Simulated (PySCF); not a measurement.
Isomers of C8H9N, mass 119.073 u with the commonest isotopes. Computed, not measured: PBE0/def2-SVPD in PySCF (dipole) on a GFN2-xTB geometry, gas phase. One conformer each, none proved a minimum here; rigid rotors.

Question: Order these by rotational constant C, largest first.
A. `[H]/[N:1]=[CH:2]\[C:3]1=[CH:4][CH:5]=[CH:6][CH:7]=[CH:8][CH2:9]1` with N1–C2–C3–C4 -167°, C3–C4–C5–C6 -33°, C5–C6–C7–C8 34°, C7–C8–C9–C3 -72°, C2–C3–C9–C8 -107°
B. `[CH2:1]=[CH:2]/[CH:3]=[C:4](\[CH:5]=[CH2:6])[CH2:7][C:8]#[N:9]` with C1–C2–C3–C4 179°, C3–C4–C5–C6 -173°, C3–C4–C7–C8 108°
C. `Nc1cccc2c1CC2`

Answer: C (1091 MHz), A (1036 MHz), B (776.5 MHz).

Question: Order these by dipole moment, largest first.
A. `[CH2:1]=[CH:2]/[CH:3]=[C:4](\[CH:5]=[CH2:6])[CH2:7][C:8]#[N:9]` with C1–C2–C3–C4 179°, C3–C4–C5–C6 -173°, C3–C4–C7–C8 108°
B. `[H]/[N:1]=[CH:2]\[C:3]1=[CH:4][CH:5]=[CH:6][CH:7]=[CH:8][CH2:9]1` with N1–C2–C3–C4 -167°, C3–C4–C5–C6 -33°, C5–C6–C7–C8 34°, C7–C8–C9–C3 -72°, C2–C3–C9–C8 -107°
C. `Nc1cccc2c1CC2`

Answer: A (4.02 D), B (2.82 D), C (1.70 D).

Question: Order these by rotational constant A, smallest first.
A. `Nc1cccc2c1CC2`
B. `[CH2:1]=[CH:2]/[CH:3]=[C:4](\[CH:5]=[CH2:6])[CH2:7][C:8]#[N:9]` with C1–C2–C3–C4 179°, C3–C4–C5–C6 -173°, C3–C4–C7–C8 108°
C. `[H]/[N:1]=[CH:2]\[C:3]1=[CH:4][CH:5]=[CH:6][CH:7]=[CH:8][CH2:9]1` with N1–C2–C3–C4 -167°, C3–C4–C5–C6 -33°, C5–C6–C7–C8 34°, C7–C8–C9–C3 -72°, C2–C3–C9–C8 -107°

Answer: A (2456 MHz), B (2747 MHz), C (3344 MHz).

| SMILES | point group | Ia (u·Å²) | Ib (u·Å²) | Ic (u·Å²) | κ | μa (D) | μb (D) | μc (D) |
| --- | --- | --- | --- | --- | --- | --- | --- | --- |
| Nc1cccc2c1CC2 | near Cs | 205.75 | 264.27 | 463.30 | 0.20 | 0.45 | 1.41 | 0.83 |
| C=C/C=C(\C=C)CC#N | C1 | 183.98 | 534.77 | 650.87 | -0.83 | 2.99 | 1.16 | 2.42 |
| [H]/N=C\C1=CC=CC=CC1 | C1 | 151.11 | 381.47 | 487.99 | -0.75 | 2.78 | 0.07 | 0.47 |

Time and hardware: 3 timed runs behind this (TDDFT PBE0/def2-SVPD; inputs of 18 atoms) needed 53 s to 1.9 min of wall time each, on one thread of various Arm Neoverse and Intel Xeon processors. The hosts were shared, so the times are rough.
